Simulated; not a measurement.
Dy+, configuration [Kr] 4d10 4f10 5s2 5p5.75 6s1 5f0.25 (fractional occupations, a model configuration). Method: scalar-relativistic Kohn-Sham, LDA (Slater exchange, Perdew-Zunger correlation), spin-polarised, spherical densities, finite nucleus; open shells are filled with parallel spins first (spin-orbit coupling, left out, can overturn this in heavy ions); Fermi nuclear charge, rms radius 5.2218 fm; computed with a radial shooting solver on a logarithmic mesh with Libxc functionals.

Local quantities along the radius. ELF = 1/(1 + alpha^2) is the electron localisation function; alpha = (tau - tau_W)/tau_unif compares the Pauli kinetic energy density with that of the uniform gas (summed over spins); 4 pi r^2 rho is in e/bohr; s = |grad rho|/(2 (3 pi^2)^(1/3) rho^(4/3)) is the reduced gradient; r v_xc is r times the local exchange-correlation potential of spin up (hartree bohr). tau is taken from the large components.

| r (bohr) | ELF | alpha | 4 pi r^2 rho | s | r v_xc |
|---|---|---|---|---|---|
| 0.002119 | 0.999 | 0.02806 | 15.05 | 0.6260 | -0.1348 |
| 0.002527 | 0.999 | 0.03026 | 19.40 | 0.5981 | -0.1555 |
| 0.00299 | 0.999 | 0.03308 | 24.50 | 0.5784 | -0.1778 |
| 0.003537 | 0.999 | 0.03686 | 30.58 | 0.5650 | -0.2025 |
| 0.004217 | 0.998 | 0.04228 | 38.04 | 0.5575 | -0.2310 |
| 0.004989 | 0.998 | 0.04945 | 46.11 | 0.5564 | -0.2605 |
| 0.005949 | 0.996 | 0.06012 | 55.29 | 0.5617 | -0.2935 |
| 0.007037 | 0.994 | 0.07494 | 64.32 | 0.5731 | -0.3266 |
| 0.008324 | 0.991 | 0.09700 | 72.96 | 0.5910 | -0.3603 |
| 0.009926 | 0.983 | 0.1330 | 80.71 | 0.6168 | -0.3953 |
| 0.01174 | 0.966 | 0.1882 | 85.96 | 0.6474 | -0.4271 |
| 0.01389 | 0.928 | 0.2787 | 88.38 | 0.6814 | -0.4561 |
| 0.01656 | 0.839 | 0.4374 | 87.63 | 0.7129 | -0.4825 |
| 0.01959 | 0.683 | 0.6808 | 84.43 | 0.7237 | -0.5044 |
| 0.02336 | 0.483 | 1.034 | 80.30 | 0.6874 | -0.5264 |
| 0.02764 | 0.355 | 1.349 | 78.24 | 0.5863 | -0.5524 |
| 0.03269 | 0.332 | 1.418 | 80.56 | 0.4417 | -0.5903 |
| 0.03899 | 0.421 | 1.172 | 88.96 | 0.3193 | -0.6474 |
| 0.04612 | 0.574 | 0.8614 | 101.1 | 0.2804 | -0.7149 |
| 0.05499 | 0.704 | 0.6484 | 113.1 | 0.3120 | -0.7875 |
| 0.06505 | 0.744 | 0.5870 | 117.9 | 0.3801 | -0.8454 |
| 0.07695 | 0.686 | 0.6760 | 113.1 | 0.4552 | -0.8827 |
| 0.09176 | 0.515 | 0.9704 | 100.7 | 0.4922 | -0.9021 |
| 0.1085 | 0.361 | 1.331 | 90.55 | 0.4216 | -0.9227 |
| 0.1284 | 0.366 | 1.317 | 90.02 | 0.2775 | -0.9757 |
| 0.1531 | 0.540 | 0.9230 | 98.82 | 0.2158 | -1.069 |
| 0.1811 | 0.701 | 0.6536 | 104.8 | 0.2808 | -1.155 |
| 0.216 | 0.732 | 0.6050 | 95.79 | 0.4194 | -1.194 |
| 0.2555 | 0.578 | 0.8542 | 73.70 | 0.5606 | -1.166 |
| 0.3022 | 0.295 | 1.544 | 52.81 | 0.5508 | -1.117 |
| 0.3604 | 0.265 | 1.666 | 45.98 | 0.2677 | -1.145 |
| 0.4263 | 0.521 | 0.9588 | 51.30 | 0.1644 | -1.262 |
| 0.5043 | 0.703 | 0.6498 | 54.82 | 0.2638 | -1.368 |
| 0.6014 | 0.697 | 0.6588 | 47.87 | 0.4175 | -1.396 |
| 0.7114 | 0.561 | 0.8854 | 34.81 | 0.5527 | -1.344 |
| 0.8483 | 0.378 | 1.282 | 22.79 | 0.6092 | -1.258 |
| 1.003 | 0.336 | 1.406 | 16.15 | 0.5519 | -1.201 |
| 1.187 | 0.441 | 1.125 | 12.53 | 0.5243 | -1.173 |
| 1.415 | 0.562 | 0.8832 | 9.406 | 0.6248 | -1.135 |
| 1.674 | 0.555 | 0.8957 | 6.320 | 0.8246 | -1.062 |
| 1.997 | 0.397 | 1.232 | 3.547 | 1.116 | -0.9507 |
| 2.362 | 0.205 | 1.969 | 1.828 | 1.399 | -0.8388 |
| 2.794 | 0.137 | 2.505 | 0.9525 | 1.508 | -0.7541 |
| 3.332 | 0.239 | 1.786 | 0.5473 | 1.485 | -0.7002 |
| 3.941 | 0.467 | 1.067 | 0.3388 | 1.724 | -0.6517 |
| 4.662 | 0.391 | 1.247 | 0.1881 | 2.360 | -0.5802 |
| 5.559 | 0.045 | 4.615 | 0.08567 | 3.247 | -0.4851 |
| 6.576 | 0.004 | 16.68 | 0.04145 | 3.146 | -0.4120 |
| 7.841 | 0.002 | 22.54 | 0.02946 | 1.613 | -0.3957 |
| 9.276 | 0.003 | 18.21 | 0.02842 | 1.276 | -0.4168 |
| 10.97 | 0.004 | 16.74 | 0.02553 | 1.865 | -0.4293 |
| 13.08 | 0.003 | 18.93 | 0.01763 | 3.091 | -0.4085 |
| 15.48 | 0.001 | 26.75 | 0.008866 | 5.247 | -0.3509 |
| 18.31 | 0.000 | 49.17 | 0.003007 | 9.608 | -0.2662 |
| 21.83 | 0.000 | 128.6 | 0.0005959 | 20.33 | -0.1705 |

On this mesh the ELF has minima near r = 0.033, 0.11, 0.36, 1.0, 2.8 bohr, which separate the shells, and maxima near 0.065 (0.74), 0.22 (0.73), 0.50 (0.70), 1.4 (0.56), 3.9 (0.47).

The calculation behind this needed 0.38 s on one thread (processor not recorded).
